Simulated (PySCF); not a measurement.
Isomers of C6H11NSi2, from PBE0-D3(BJ)/def2-SVP geometry optimisation, gas phase (PySCF). One conformer each, no zero-point energy, no frequencies.

Question: Which isomer lies lowest at this level?
A. `[NH2:1][SiH2:2][c:3]1[cH:4][cH:5][c:6]([SiH3:7])[cH:8][cH:9]1` with H–N1–Si2–C3 -156° and 62°, N1–Si2–C3–C4 -153°: A = 3838, B = 505.6, C = 456.3 MHz, dipole 1.73 D
B. `[N:1]#[C:2]/[CH:3]=[CH:4]/[CH2:5][SiH2:6]/[CH:7]=[CH:8]\[SiH3:9]` with C3–C4–C5–Si6 97°, C4–C5–Si6–C7 -66°, C5–Si6–C7–C8 84°: A = 1302, B = 857.3, C = 583.2 MHz, dipole 4.60 D
C. `[NH2:1][Si@@H:2]([SiH3:3])[c:4]1[cH:5][cH:6][cH:7][cH:8][cH:9]1` with H–N1–Si2–Si3 43° and -177°, N1–Si2–C4–C5 -31°: A = 2099, B = 659.2, C = 610.0 MHz, dipole 1.48 D
D. `[cH:1]1[cH:2][cH:3][n:4]([CH:5]2[SiH2:6][CH2:7][SiH2:8]2)[cH:9]1` with C3–N4–C5–Si6 -57°, N4–C5–Si6–C7 150°, C5–Si6–C7–Si8 -21°, Si6–C7–Si8–C5 21°, N4–C5–Si8–C7 -150°: A = 2723, B = 703.9, C = 659.3 MHz, dipole 2.68 D
E. `[CH:1]#[C:2][CH2:3][C:4]#[C:5][Si@H:6]([SiH3:7])[NH:8][CH3:9]` with C5–Si6–N8–C9 68°: A = 1536, B = 503.6, C = 456.4 MHz, dipole 1.79 D
F. `[CH3:1][CH:2]([CH3:3])[Si@@H:4]([C:5]#[N:6])[C:7]#[C:8][SiH3:9]` with C1–C2–Si4–C5 -57°: A = 1346, B = 599.6, C = 476.7 MHz, dipole 3.93 D
G. `[N:1]#[C:2][Si@H:3](/[CH:4]=[CH:5]\[SiH3:6])[CH:7]1[CH2:8][CH2:9]1` with C2–Si3–C4–C5 164°, C2–Si3–C7–C8 145°: A = 1522, B = 774.6, C = 588.4 MHz, dipole 4.04 D

Answer: C. That is `N[Si@@H]([SiH3])C1=CC=CC=C1`, 3.7 kcal/mol below the next.

```
                     SMILES                                                       mapped SMILES      E (Eh)  relative (kcal/mol)  relative (kJ/mol)  dipole (D)
   N[Si@@H]([SiH3])c1ccccc1     [NH2:1][Si@@H:2]([SiH3:3])[c:4]1[cH:5][cH:6][cH:7][cH:8][cH:9]1  -868.06210                  0.0                0.0        1.48
    N[SiH2]c1ccc([SiH3])cc1       [NH2:1][SiH2:2][c:3]1[cH:4][cH:5][c:6]([SiH3:7])[cH:8][cH:9]1  -868.05625                  3.7               15.4        1.73
  c1ccn(C2[SiH2]C[SiH2]2)c1    [cH:1]1[cH:2][cH:3][n:4]([CH:5]2[SiH2:6][CH2:7][SiH2:8]2)[cH:9]1  -868.01922                 26.9              112.6        2.68
 CC(C)[Si@@H](C#N)C#C[SiH3]     [CH3:1][CH:2]([CH3:3])[Si@@H:4]([C:5]#[N:6])[C:7]#[C:8][SiH3:9]  -867.96971                 58.0              242.6        3.93
N#C[Si@H](/C=C\[SiH3])C1CC1  [N:1]#[C:2][Si@H:3](/[CH:4]=[CH:5]\[SiH3:6])[CH:7]1[CH2:8][CH2:9]1  -867.96736                 59.5              248.8        4.04
 N#C/C=C/C[SiH2]/C=C\[SiH3]    [N:1]#[C:2]/[CH:3]=[CH:4]/[CH2:5][SiH2:6]/[CH:7]=[CH:8]\[SiH3:9]  -867.96135                 63.2              264.5        4.60
    C#CCC#C[Si@H]([SiH3])NC       [CH:1]#[C:2][CH2:3][C:4]#[C:5][Si@H:6]([SiH3:7])[NH:8][CH3:9]  -867.90199                100.5              420.4        1.79
```

As drawn, the lowest has an aromatic ring, which the highest lacks; the highest has a C≡C bond, which the lowest lacks.

Run times: 7 timed runs behind this (PBE0-D3(BJ)/def2-SVP geometry optimisation; inputs of 20 atoms) took 3.6 to 14 min of wall time each (median 5.1 min), on one thread of various AMD EPYC and Arm Neoverse processors. The hosts were shared, so the times are rough.
